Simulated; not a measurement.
A nudged elastic band was laid between two geometries of C2H7B + H2S (13 atoms, charge 0, multiplicity 1).

These are results of RHF/6-31G* in the program, not measurements.

```
movable images  : 5
climbing image  : yes
spring          : 5.0 eV/Å²
optimiser       : quadratic models (default)
start path      : through a guess of the saddle point
force threshold : 0.05 eV/Å
iteration limit : 60
end points      : relaxed
```

Initial state:

```xyz
13
Properties=species:S:1:pos:R:3
B -0.032 -0.443 -0.238
H -0.088 -0.843 0.891
C 1.393 -0.248 -0.892
H 1.733 -1.232 -1.227
H 1.396 0.400 -1.764
H 2.143 0.103 -0.188
C -1.395 -0.249 -1.015
H -1.882 -1.220 -1.125
H -2.089 0.361 -0.439
H -1.294 0.187 -2.004
S -0.074 2.949 1.697
H 1.233 3.085 1.880
H -0.253 2.215 2.787
```

Final state:

```xyz
13
Properties=species:S:1:pos:R:3
B -0.012 0.904 -0.581
H -0.061 -1.192 3.233
C 1.378 0.181 -0.808
H 1.284 -0.900 -0.737
H 1.711 0.394 -1.826
H 2.171 0.501 -0.139
C -1.364 0.247 -1.080
H -1.580 -0.625 -0.463
H -2.231 0.899 -1.041
H -1.260 -0.122 -2.099
S -0.136 2.526 0.236
H 1.139 2.744 0.537
H -0.249 -0.494 3.130
```

Which bonds break or form, and what moves?

Bonds broken: B1–H2, S11–H13. Bonds formed: B1–S11, H2–H13. C2H7B + H2S becomes C2H7BS + H2.

Give the energies along the band, and the barrier.

The run converged. The highest image is number 3 of 0 to 6, 166.7 kJ/mol above the first end and 214.1 kJ/mol above the last; the last end lies 47.4 kJ/mol below the first. Neighbouring images differ by up to 1.9 eV, so the band resolves the path poorly. A vibrational analysis at the climbing image gives one clearly imaginary mode, 1514i cm⁻¹: a first-order saddle point. The orbitals stay closed-shell, which can raise the energy where a bond breaks towards radicals; this wasn't checked here.

```csv
image,path coordinate (Å),energy (kJ/mol),B1–H2 (Å),S11–H13 (Å),B1–S11 (Å)
0,0.00,0.0,1.20,1.33,3.91
1,1.06,1.7,1.20,1.33,3.47
2,2.13,21.6,1.20,1.33,2.98
3,3.19,166.7,1.30,1.63,2.15
4,4.52,-20.2,2.45,2.68,1.84
5,5.85,-45.4,3.38,3.53,1.82
6,7.18,-47.4,4.35,4.18,1.82
```

What is the geometry of the highest image?


```xyz
13
Properties=species:S:1:pos:R:3:forces:R:3
B -0.035 0.274 0.053 0.00 0.01 0.03
H -0.124 -0.277 1.230 0.00 0.01 -0.03
C 1.413 -0.010 -0.545 0.00 0.00 0.00
H 1.494 -1.058 -0.828 0.00 0.00 0.00
H 1.582 0.580 -1.443 0.00 0.00 0.00
H 2.226 0.199 0.144 0.00 0.00 0.00
C -1.400 0.021 -0.730 0.00 0.00 0.00
H -1.495 -1.034 -0.979 0.00 0.00 0.00
H -2.289 0.301 -0.170 0.00 0.00 0.00
H -1.414 0.577 -1.664 0.00 0.00 0.00
S -0.147 2.278 0.815 0.00 -0.03 -0.02
H 1.137 2.461 1.097 0.00 0.00 0.00
H -0.157 0.751 1.382 -0.01 0.01 0.02
```

The band took 16 iterations and about 2.6 core-minutes.

Run time: 2.6 min on 1 thread of Arm Neoverse V1, on a shared host, peak memory 0.17 GiB.
